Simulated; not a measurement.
Species: C3H6S, charge 0, singlet. C3H6S (SMILES C1CSC1).
B3LYP-D3(BJ)/def2-TZVP minimum from the program:
```xyz
10

C      0.0008     1.3184     0.2509
C     -1.1480     0.2936     0.2181
S     -0.0008    -1.0285    -0.3774
C      1.1487     0.2927     0.2156
H      0.0020     1.9898     1.1112
H      0.0000     1.9219    -0.6563
H     -1.9694     0.5086    -0.4615
H     -1.5445     0.0509     1.2035
H      1.9688     0.5071    -0.4659
H      1.5473     0.0497     1.2000
```

Total energies in hartree. Open shells are spin-unrestricted; no spin-orbit coupling. Cores are frozen in correlated methods. No relativity. Where a partner has so few electrons that a lower coupled-cluster level is exact, that level stands in.

```csv
species,HF/cc-pV(T+d)Z,CCSD(T)/cc-pV(T+d)Z,HF/cc-pV(Q+d)Z,CCSD(T)/cc-pV(Q+d)Z,CCSD(T)/cc-pV(D+d)Z,CCSDT(Q)/cc-pV(D+d)Z
1: C3H6S (SMILES S1CCC1),-514.65904,-515.42255,-514.66989,-515.47535,-515.23629,-515.23855
2: C (triplet),-37.69157,-37.78076,-37.69331,-37.78654,-37.76038,-37.76071
3: S (triplet),-397.50938,-397.65444,-397.51264,-397.66785,-397.60412,-397.60456
4: H (doublet),-0.49981,-0.49981,-0.49995,-0.49995,-0.49928,-0.49928
```

Q: Work out the enthalpy of formation at 298 K (by atomisation, with harmonic B3LYP-D3(BJ) thermal terms and the atoms' measured values of the G2/97 table; no spin-orbit terms) in kJ/mol: take Hartree-Fock from cc-pV(Q+d)Z, extrapolate the CCSD(T) correlation energy as X^-3 (X = 3, 4), and add CCSDT(Q) - CCSD(T) in cc-pV(D+d)Z. The further terms named in the bracket sum to +1.48776 hartree. 1 hartree = 2625.5 kJ/mol.

A: 
Species 1: correlation (64·(-0.80546) - 27·(-0.76351))/37 = -0.83607; step -0.00226; E1 = -514.66989 + (-0.83607) + (-0.00226) = -515.50822
Species 2: correlation (64·(-0.09323) - 27·(-0.08919))/37 = -0.09618; step -0.00033; E2 = -37.69331 + (-0.09618) + (-0.00033) = -37.78982
Species 3: correlation (64·(-0.15521) - 27·(-0.14506))/37 = -0.16262; step -0.00044; E3 = -397.51264 + (-0.16262) + (-0.00044) = -397.67570
Species 4: correlation (64·(0.00000) - 27·(0.00000))/37 = 0.00000; step +0.00000; E4 = -0.49995 + (0.00000) + (+0.00000) = -0.49995
+1·E1 -3·E2 -1·E3 -6·E4 +1.48776 = 0.02440 hartree = 64.1 kJ/mol. Measured: 14.5 kcal/mol, 60.6 kJ/mol (CRC Handbook, as tabulated in the package chemicals); atomic spin-orbit terms, which the calculations lack, would raise the computed values. The composite differs from it by +3.5 kJ/mol; core, relativistic and spin-orbit terms are not in it.
